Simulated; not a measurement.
The numbers below are computed, except where a source is named.
Li2+, 1 electrons, occupied as 1s0.5 2p0.5 (fractional occupations, a model configuration). Level of theory: non-relativistic Kohn-Sham, r2SCAN, spin-polarised, spherical densities, point nucleus; open shells are filled with parallel spins first; meta-GGA in the generalised Kohn-Sham scheme (a radial shooting solver on a logarithmic mesh with Libxc functionals).

Normalised radial functions P(r) = r R(r), r in bohr:

r,1s up,2s up
0.03287,0.3180,0.0987
0.03983,0.3774,0.1170
0.04826,0.4457,0.1381
0.05848,0.5237,0.1620
0.07085,0.6112,0.1887
0.08585,0.7077,0.2178
0.104,0.8114,0.2486
0.126,0.9195,0.2798
0.1527,1.0271,0.3093
0.1851,1.1276,0.3340
0.2242,1.2120,0.3498
0.2717,1.2697,0.3513
0.3292,1.2895,0.3323
0.3989,1.2613,0.2863
0.4833,1.1788,0.2078
0.5856,1.0431,0.0945
0.7096,0.8638,-0.0528
0.8597,0.6598,-0.2282
1.042,0.4577,-0.4136
1.262,0.2833,-0.5806
1.529,0.1533,-0.6972
1.853,0.0708,-0.7350
2.245,0.0270,-0.6818
2.721,0.0081,-0.5506
3.297,0.0018,-0.3801
3.994,0.0003,-0.2189
4.84,0.0000,-0.1020
5.864,0.0000,-0.0371
7.106,0.0000,-0.0101

1s up: eigenvalue -115.63 eV, 0 radial nodes, <r> = 0.489 bohr, 90 % of the charge inside 0.868 bohr. 2s up (empty): eigenvalue -23.038 eV, 1 radial node at r = 0.666 bohr, <r> = 2.12 bohr, 90 % of the charge inside 3.22 bohr.

Time and hardware: the run behind this took 0.03 s of wall time on one thread (processor not recorded).
